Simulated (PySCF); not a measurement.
Intended: H$_{10}$Si$_{4}$, triplet, at the geometry of the source list (a higher spin typed on purpose: for a closed-shell molecule this is an excited state) (in this run its highest filled SCF level lies above zero, so its values depend strongly on the basis, on diffuse functions most of all), PySCF with CCSD/STO-3G.

Input for PySCF:
```python
from pyscf import gto, scf, cc

mol = gto.M(
    atom='''
Si    2.09880000   -0.87300000    0.89290000
Si    1.09490000    1.11200000    0.25760000
Si   -0.71730000    0.79770000   -1.16240000
Si   -2.37460000   -0.52120000   -0.23230000
H     3.28050000   -0.73640000    1.74650000
H     1.15460000   -1.72180000    1.62540000
H     2.52530000   -1.64310000   -0.27930000
H     2.09350000    2.03230000   -0.31060000
H     0.63210000    1.83500000    1.45550000
H    -0.23430000    0.17600000   -2.40820000
H    -1.28150000    2.07290000   -1.63420000
H    -2.84200000    0.04230000    1.03770000
H    -3.56690000   -0.71180000   -1.06040000
H    -1.86320000   -1.86090000    0.07180000
''',
    basis='sto-3g',
    spin=4,
    verbose=3,
)

mf = scf.UHF(mol)
mf.kernel()

mycc = cc.CCSD(mf)
mycc.kernel()
print('E(CCSD) = %.10f' % mycc.e_tot)
```

It wrote (shortened):

```
converged SCF energy = -1147.59089847482  <S^2> = 6.0082337  2S+1 = 5.0032924
E(UCCSD) = -1147.817620308339  E_corr = -0.226721833517575
E(CCSD) = -1147.8176203083
```

Find the mistake and give the fix.

The spin was typed as 4, another state of the same parity. The run ends without an error, but with the wrong result: -1147.81762 Eh against -1148.17674 Eh for the correct input (225.3 kcal/mol). Signs: electrons (alpha, beta) 35, 31 in place of 34, 32; <S^2> 6.01 in place of 2.01. Mend: spin=2.
```diff
     basis='sto-3g',
-    spin=4,
+    spin=2,
 )
```
